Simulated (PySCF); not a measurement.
PySCF input for CH7O2PSi, SMILES O[Si](C)(P)O, PBE0/def2-TZVP. Geometry: PBE0-D3(BJ)/def2-SVP. This is a generated structure with no PubChem entry under its InChIKey; it may be hypothetical. The values are those of a single conformer.

```python
import numpy as np
from pyscf import gto, scf, dft, lo
from pyscf.data import radii
from pyscf.prop.polarizability import rks as pol

mol = gto.M(
    atom='''
    C     1.95292263    0.05385477   -0.51672686
    Si    0.22789391    0.26095051    0.15082310
    O    -0.43627565    1.72701714   -0.28388611
    O     0.38583480    0.11582420    1.80320573
    P    -1.31167886   -1.21173227   -0.59221700
    H     2.35673661   -0.93467826   -0.25085445
    H     1.96629576    0.15164125   -1.61247775
    H     2.62685139    0.81478192   -0.09040008
    H     0.10696003    2.50344646   -0.11578163
    H    -0.43418414    0.15339750    2.30539627
    H    -1.05534883   -0.92277133   -1.96713794
    H    -0.39665145   -2.30899973   -0.55120836
    ''',
    basis='def2-TZVP',
    charge=0,
    spin=0,
    max_memory=1600,
    verbose=4,
)
mf = dft.RKS(mol, xc='pbe0').density_fit(auxbasis='def2-universal-jkfit')
mf.grids.level = 3
mf.conv_tol = 1e-10
mf.max_cycle = 100
mf.kernel()
mf.analyze()

dm = mf.make_rdm1()
dma, dmb = (dm[0], dm[1]) if dm.ndim == 3 else (dm / 2, dm / 2)
S, Zs, sl = mol.intor('int1e_ovlp'), mol.atom_charges(), mol.aoslice_by_atom()[:, 2:]
def atom_sum(d, blocks=sl):
    return np.array([d[p0:p1].sum() for p0, p1 in blocks])
pop = {'Mulliken': (atom_sum(np.diag(dma @ S)), atom_sum(np.diag(dmb @ S)))}
for name, c in (('lowdin', lo.orth_ao(mol, 'lowdin', pre_orth_ao=None)), ('meta_lowdin', lo.orth_ao(mol, 'meta_lowdin'))):
    c = S @ c
    pop[name] = (atom_sum(np.diag(c.T @ dma @ c)), atom_sum(np.diag(c.T @ dmb @ c)))
orbo = mf.mo_coeff[:, mf.mo_occ > 0]
c = S @ lo.vec_lowdin(lo.iao.iao(mol, orbo), S)
ref = lo.iao.reference_mol(mol).aoslice_by_atom()[:, 2:]
pop['IAO'] = (atom_sum(np.diag(c.T @ dma @ c), ref), atom_sum(np.diag(c.T @ dmb @ c), ref))
for name, (a, b) in pop.items():
    print(name, 'charges', (Zs - a - b).round(4), 'spin', (a - b).round(4))
PS, RS = (dma + dmb) @ S, (dma - dmb) @ S
mayer = np.array([[(PS[a:b, c:d] * PS[c:d, a:b].T + RS[a:b, c:d] * RS[c:d, a:b].T).sum() for c, d in sl] for a, b in sl])
c = S @ lo.orth_ao(mol, 'lowdin', pre_orth_ao=None)
wa, wb = c.T @ dma @ c, c.T @ dmb @ c
wiberg = np.array([[2 * (wa[a:b, e:f]**2 + wb[a:b, e:f]**2).sum() for e, f in sl] for a, b in sl])
for i in range(mol.natm):
    for j in range(i):
        if max(mayer[i, j], wiberg[i, j]) > 0.1:
            print(f'bond order {mol.atom_symbol(j)}{j + 1}-{mol.atom_symbol(i)}{i + 1}: Mayer {mayer[i, j]:.3f}, Wiberg (Lowdin) {wiberg[i, j]:.3f}')
# multipoles about the centre of nuclear charge
Zn = np.array([gto.charge(mol.atom_pure_symbol(i)) for i in range(mol.natm)])
O = Zn @ mol.atom_coords() / Zn.sum()
R = mol.atom_coords() - O
with mol.with_common_orig(O):
    r, rr = mol.intor('int1e_r'), mol.intor('int1e_rr').reshape(3, 3, mol.nao, mol.nao)
dip = (Zs @ R - np.einsum('xij,ij->x', r, dma + dmb)) * 2.541746473
q2 = np.einsum('a,ax,ay->xy', Zs, R, R) - np.einsum('xyij,ij->xy', rr, dma + dmb)
quad = (1.5 * q2 - 0.5 * np.trace(q2) * np.eye(3)) * 1.3450342
print('dipole / D', dip.round(4), 'traceless quadrupole (Buckingham) / D A', quad.round(4))
# charges fitted to the electrostatic potential on shells of 1.4 to 2.0 van der Waals radii
rv = radii.VDW[Zn]
leb = dft.LebedevGrid.MakeAngularGrid(50)[:, :3]
pts = np.vstack([p for s in (1.4, 1.6, 1.8, 2.0) for i in range(mol.natm) for p in [mol.atom_coord(i) + s * rv[i] * leb]
                 for p in [p[(np.linalg.norm(p[:, None] - mol.atom_coords(), axis=2) >= s * rv - 1e-6).all(1)]]])
A = 1 / np.linalg.norm(pts[:, None] - mol.atom_coords(), axis=2)
V = A @ Zs - np.hstack([np.einsum('gij,ij->g', mol.intor('int1e_grids', grids=p), dma + dmb) for p in np.array_split(pts, 40)])
n = mol.natm
esp = np.linalg.solve(np.block([[A.T @ A, np.ones((n, 1))], [np.ones((1, n)), np.zeros((1, 1))]]), np.r_[A.T @ V, mol.charge])[:n]
print('ESP charges', esp.round(4))
p = pol.Polarizability(mf)
p.max_cycle_cphf = 60
try:
    alpha = p.polarizability()
except RuntimeError as err:
    print('polarisability failed:', err)
```

It prints:

```
[...]
MO #148 energy= 2.60668536429951   occ= 0
MO #149 energy= 2.621176244279     occ= 0
MO #150 energy= 2.74503927017404   occ= 0
MO #151 energy= 2.76171016117422   occ= 0
MO #152 energy= 2.79695593836474   occ= 0
MO #153 energy= 2.82182219970296   occ= 0
MO #154 energy= 2.83519737393626   occ= 0
MO #155 energy= 2.86278318649711   occ= 0
MO #156 energy= 2.88690567391571   occ= 0
MO #157 energy= 2.96620990679769   occ= 0
MO #158 energy= 3.01495309759502   occ= 0
MO #159 energy= 3.16306799100626   occ= 0
MO #160 energy= 3.16589667782149   occ= 0
MO #161 energy= 3.22344637025198   occ= 0
MO #162 energy= 3.32196401741273   occ= 0
MO #163 energy= 3.33913864454326   occ= 0
MO #164 energy= 3.35456769374104   occ= 0
MO #165 energy= 3.40249435406959   occ= 0
MO #166 energy= 3.45032399334709   occ= 0
MO #167 energy= 3.57891121301655   occ= 0
MO #168 energy= 3.61910930141612   occ= 0
MO #169 energy= 3.65572122980843   occ= 0
MO #170 energy= 3.81104069030724   occ= 0
MO #171 energy= 3.90508133913638   occ= 0
MO #172 energy= 4.24517967707954   occ= 0
MO #173 energy= 4.25208626672749   occ= 0
MO #174 energy= 4.38102224013718   occ= 0
MO #175 energy= 5.13745261589657   occ= 0
MO #176 energy= 5.14786508335711   occ= 0
MO #177 energy= 5.15496649360101   occ= 0
MO #178 energy= 5.15806248758244   occ= 0
MO #179 energy= 5.19083410386838   occ= 0
MO #180 energy= 5.20045822799864   occ= 0
MO #181 energy= 5.29591161388985   occ= 0
MO #182 energy= 5.2985257784533    occ= 0
MO #183 energy= 5.4198504994538    occ= 0
MO #184 energy= 5.42805307236104   occ= 0
MO #185 energy= 5.49288350117403   occ= 0
MO #186 energy= 5.50427584102833   occ= 0
MO #187 energy= 6.20425185534775   occ= 0
MO #188 energy= 6.21890446722925   occ= 0
MO #189 energy= 6.39492624290322   occ= 0
MO #190 energy= 6.42731489510798   occ= 0
MO #191 energy= 6.46004266762487   occ= 0
MO #192 energy= 6.50992259917592   occ= 0
MO #193 energy= 6.57120389603156   occ= 0
MO #194 energy= 6.6200067929006    occ= 0
MO #195 energy= 6.63008220240922   occ= 0
MO #196 energy= 6.64274086777858   occ= 0
MO #197 energy= 6.65640370568789   occ= 0
MO #198 energy= 6.85339434637985   occ= 0
MO #199 energy= 7.05529497357127   occ= 0
MO #200 energy= 7.05999393035671   occ= 0
MO #201 energy= 7.11590406447489   occ= 0
MO #202 energy= 7.4006676337455    occ= 0
MO #203 energy= 7.43281858484113   occ= 0
MO #204 energy= 7.62298940591468   occ= 0
MO #205 energy= 11.7435442426543   occ= 0
MO #206 energy= 14.1146684903556   occ= 0
MO #207 energy= 22.2669500143218   occ= 0
MO #208 energy= 43.6003015766347   occ= 0
MO #209 energy= 43.6204041271596   occ= 0
 ** Mulliken pop on meta-lowdin orthogonal AOs  **
 ** Mulliken pop  **
pop of  0 C 1s            1.99990
pop of  0 C 2s            1.09143
pop of  0 C 3s            0.00181
pop of  0 C 4s            0.00341
pop of  0 C 5s            0.00026
pop of  0 C 2px           1.22938
pop of  0 C 2py           1.14233
pop of  0 C 2pz           1.15048
pop of  0 C 3px           0.00191
pop of  0 C 3py           0.00192
pop of  0 C 3pz           0.00202
pop of  0 C 4px           0.00079
pop of  0 C 4py           0.00029
pop of  0 C 4pz           0.00057
pop of  0 C 3dxy          0.00078
pop of  0 C 3dyz          0.00095
pop of  0 C 3dz^2         0.00124
pop of  0 C 3dxz          0.00089
pop of  0 C 3dx2-y2       0.00139
pop of  0 C 4dxy          0.00070
pop of  0 C 4dyz          0.00012
pop of  0 C 4dz^2         0.00039
pop of  0 C 4dxz          0.00028
pop of  0 C 4dx2-y2       0.00016
pop of  0 C 4f-3          0.00022
pop of  0 C 4f-2          0.00005
pop of  0 C 4f-1          0.00008
pop of  0 C 4f+0          0.00117
pop of  0 C 4f+1          0.00005
pop of  0 C 4f+2          0.00005
pop of  0 C 4f+3          0.00079
pop of  1 Si 1s           1.99999
pop of  1 Si 2s           1.99973
pop of  1 Si 3s           0.90020
pop of  1 Si 4s           0.00435
pop of  1 Si 5s           0.00034
pop of  1 Si 2px          1.99990
pop of  1 Si 2py          1.99989
pop of  1 Si 2pz          1.99989
pop of  1 Si 3px          0.69336
pop of  1 Si 3py          0.56708
pop of  1 Si 3pz          0.52094
pop of  1 Si 4px          0.01217
pop of  1 Si 4py          0.00766
pop of  1 Si 4pz          0.00865
pop of  1 Si 5px          0.00117
pop of  1 Si 5py          0.00144
pop of  1 Si 5pz          0.00209
pop of  1 Si 6px          0.00010
pop of  1 Si 6py          0.00011
pop of  1 Si 6pz          0.00015
pop of  1 Si 3dxy         0.01264
pop of  1 Si 3dyz         0.01960
pop of  1 Si 3dz^2        0.01074
pop of  1 Si 3dxz         0.00982
pop of  1 Si 3dx2-y2      0.00857
pop of  1 Si 4dxy         0.00316
pop of  1 Si 4dyz         0.00200
pop of  1 Si 4dz^2        0.00413
pop of  1 Si 4dxz         0.00237
pop of  1 Si 4dx2-y2      0.00270
pop of  1 Si 4f-3         0.00109
pop of  1 Si 4f-2         0.00022
pop of  1 Si 4f-1         0.00127
pop of  1 Si 4f+0         0.00119
pop of  1 Si 4f+1         0.00089
pop of  1 Si 4f+2         0.00050
pop of  1 Si 4f+3         0.00065
pop of  2 O 1s            1.99996
pop of  2 O 2s            1.64505
pop of  2 O 3s            0.00329
pop of  2 O 4s            0.00124
pop of  2 O 5s            0.00011
pop of  2 O 2px           1.75851
pop of  2 O 2py           1.46062
pop of  2 O 2pz           1.86129
pop of  2 O 3px           0.00460
pop of  2 O 3py           0.00418
pop of  2 O 3pz           0.00547
pop of  2 O 4px           0.00092
pop of  2 O 4py           0.00125
pop of  2 O 4pz           0.00062
pop of  2 O 3dxy          0.00417
pop of  2 O 3dyz          0.00105
pop of  2 O 3dz^2         0.00245
pop of  2 O 3dxz          0.00268
pop of  2 O 3dx2-y2       0.00169
pop of  2 O 4dxy          0.00030
pop of  2 O 4dyz          0.00016
pop of  2 O 4dz^2         0.00029
pop of  2 O 4dxz          0.00029
pop of  2 O 4dx2-y2       0.00026
pop of  2 O 4f-3          0.00009
pop of  2 O 4f-2          0.00004
pop of  2 O 4f-1          0.00021
pop of  2 O 4f+0          0.00019
pop of  2 O 4f+1          0.00011
pop of  2 O 4f+2          0.00008
pop of  2 O 4f+3          0.00042
pop of  3 O 1s            1.99996
pop of  3 O 2s            1.64496
pop of  3 O 3s            0.00311
pop of  3 O 4s            0.00125
pop of  3 O 5s            0.00011
pop of  3 O 2px           1.62266
pop of  3 O 2py           1.87805
pop of  3 O 2pz           1.57764
pop of  3 O 3px           0.00337
pop of  3 O 3py           0.00657
pop of  3 O 3pz           0.00451
pop of  3 O 4px           0.00070
pop of  3 O 4py           0.00045
pop of  3 O 4pz           0.00164
pop of  3 O 3dxy          0.00148
pop of  3 O 3dyz          0.00109
pop of  3 O 3dz^2         0.00332
pop of  3 O 3dxz          0.00276
pop of  3 O 3dx2-y2       0.00351
pop of  3 O 4dxy          0.00012
pop of  3 O 4dyz          0.00023
pop of  3 O 4dz^2         0.00051
pop of  3 O 4dxz          0.00020
pop of  3 O 4dx2-y2       0.00027
pop of  3 O 4f-3          0.00005
pop of  3 O 4f-2          0.00003
pop of  3 O 4f-1          0.00014
pop of  3 O 4f+0          0.00038
pop of  3 O 4f+1          0.00012
pop of  3 O 4f+2          0.00026
pop of  3 O 4f+3          0.00016
pop of  4 P 1s            1.99997
pop of  4 P 2s            1.99825
pop of  4 P 3s            1.60580
pop of  4 P 4s            0.00273
pop of  4 P 5s            0.00023
pop of  4 P 2px           1.99988
pop of  4 P 2py           1.99985
pop of  4 P 2pz           1.99985
pop of  4 P 3px           1.45557
pop of  4 P 3py           1.02998
pop of  4 P 3pz           1.05029
pop of  4 P 4px           0.00257
pop of  4 P 4py           0.00775
pop of  4 P 4pz           0.00731
pop of  4 P 5px           0.00067
pop of  4 P 5py           0.00047
pop of  4 P 5pz           0.00034
pop of  4 P 6px           0.00026
pop of  4 P 6py           0.00025
pop of  4 P 6pz           0.00017
pop of  4 P 3dxy          0.01477
pop of  4 P 3dyz          0.00222
pop of  4 P 3dz^2         0.00981
pop of  4 P 3dxz          0.00520
pop of  4 P 3dx2-y2       0.00265
pop of  4 P 4dxy          0.00084
pop of  4 P 4dyz          0.00023
pop of  4 P 4dz^2         0.00159
pop of  4 P 4dxz          0.00020
pop of  4 P 4dx2-y2       0.00053
pop of  4 P 4f-3          0.00008
pop of  4 P 4f-2          0.00013
pop of  4 P 4f-1          0.00025
pop of  4 P 4f+0          0.00069
pop of  4 P 4f+1          0.00010
pop of  4 P 4f+2          0.00007
pop of  4 P 4f+3          0.00065
pop of  5 H 1s            0.85257
pop of  5 H 2s            0.00374
pop of  5 H 3s            0.00219
pop of  5 H 2px           0.00019
pop of  5 H 2py           0.00052
pop of  5 H 2pz           0.00007
pop of  6 H 1s            0.85766
pop of  6 H 2s            0.00370
pop of  6 H 3s            0.00214
pop of  6 H 2px           0.00009
pop of  6 H 2py           0.00003
pop of  6 H 2pz           0.00067
pop of  7 H 1s            0.86003
pop of  7 H 2s            0.00413
pop of  7 H 3s            0.00213
pop of  7 H 2px           0.00037
pop of  7 H 2py           0.00028
pop of  7 H 2pz           0.00013
pop of  8 H 1s            0.63342
pop of  8 H 2s            0.00705
pop of  8 H 3s            0.00591
pop of  8 H 2px           0.00135
pop of  8 H 2py           0.00085
pop of  8 H 2pz           0.00164
pop of  9 H 1s            0.63003
pop of  9 H 2s            0.00723
pop of  9 H 3s            0.00596
pop of  9 H 2px           0.00106
pop of  9 H 2py           0.00163
pop of  9 H 2pz           0.00111
pop of  10 H 1s           0.96229
pop of  10 H 2s           0.00482
pop of  10 H 3s           0.00104
pop of  10 H 2px          0.00057
pop of  10 H 2py          0.00030
pop of  10 H 2pz          0.00357
pop of  11 H 1s           0.96963
pop of  11 H 2s           0.00451
pop of  11 H 3s           0.00104
pop of  11 H 2px          0.00193
pop of  11 H 2py          0.00235
pop of  11 H 2pz          0.00014
 [note: PySCF takes these on meta-Lowdin orbitals]
 ** Mulliken atomic charges  **
charge of    0C =     -0.63580
charge of    1Si =      1.19926
charge of    2O =     -0.76159
charge of    3O =     -0.75960
charge of    4P =     -0.20219
charge of    5H =      0.14072
charge of    6H =      0.13571
charge of    7H =      0.13292
charge of    8H =      0.34978
charge of    9H =      0.35298
charge of   10H =      0.02741
charge of   11H =      0.02041
Dipole moment(X, Y, Z, Debye):  1.20984,  0.78150,  0.04430
Mulliken charges [-0.4926  0.5724 -0.5167 -0.5204 -0.2837  0.1443  0.1439  0.1362  0.3213
  0.3262  0.0876  0.0816] spin [0. 0. 0. 0. 0. 0. 0. 0. 0. 0. 0. 0.]
lowdin charges [-0.4469 -0.2018 -0.1229 -0.1175  0.0761  0.1368  0.1337  0.1344  0.1765
  0.1771  0.0289  0.0256] spin [0. 0. 0. 0. 0. 0. 0. 0. 0. 0. 0. 0.]
meta_lowdin charges [-0.6358  1.1993 -0.7616 -0.7596 -0.2022  0.1407  0.1357  0.1329  0.3498
  0.353   0.0274  0.0204] spin [0. 0. 0. 0. 0. 0. 0. 0. 0. 0. 0. 0.]
IAO charges [-0.7734  1.3136 -0.8076 -0.8081 -0.1532  0.1693  0.1639  0.1614  0.3673
  0.3713  0.0018 -0.0062] spin [0. 0. 0. 0. 0. 0. 0. 0. 0. 0. 0. 0.]
bond order C1-Si2: Mayer 0.976, Wiberg (Lowdin) 1.194
bond order Si2-O3: Mayer 1.193, Wiberg (Lowdin) 1.637
bond order Si2-O4: Mayer 1.202, Wiberg (Lowdin) 1.639
bond order Si2-P5: Mayer 1.050, Wiberg (Lowdin) 1.288
bond order C1-H6: Mayer 0.941, Wiberg (Lowdin) 0.896
bond order C1-H7: Mayer 0.946, Wiberg (Lowdin) 0.900
bond order C1-H8: Mayer 0.938, Wiberg (Lowdin) 0.894
bond order Si2-H9: Mayer 0.031, Wiberg (Lowdin) 0.107
bond order O3-H9: Mayer 0.878, Wiberg (Lowdin) 1.021
bond order Si2-H10: Mayer 0.030, Wiberg (Lowdin) 0.108
bond order O4-H10: Mayer 0.878, Wiberg (Lowdin) 1.021
bond order P5-H11: Mayer 0.942, Wiberg (Lowdin) 0.969
bond order P5-H12: Mayer 0.944, Wiberg (Lowdin) 0.969
dipole / D [1.2098 0.7815 0.0443] traceless quadrupole (Buckingham) / D A [[-5.1698  1.6517 -5.8909]
 [ 1.6517  4.2044  1.7224]
 [-5.8909  1.7224  0.9654]]
ESP charges [-0.9154  0.9432 -0.7029 -0.6897 -0.3395  0.2371  0.2044  0.2461  0.4213
  0.4112  0.1038  0.0804]
Isotropic polarizability 69.5662143053
Polarizability anisotropy 9.30565497647
```

The run converged. The anisotropy that PySCF prints is formed from the diagonal elements of the polarizability tensor alone, so it depends on how the molecule is oriented. The off-diagonal elements are not small here (xy 7.85, xz 2.20, yz 3.39 bohr³), and the rotationally invariant anisotropy is considerably larger than the printed value.
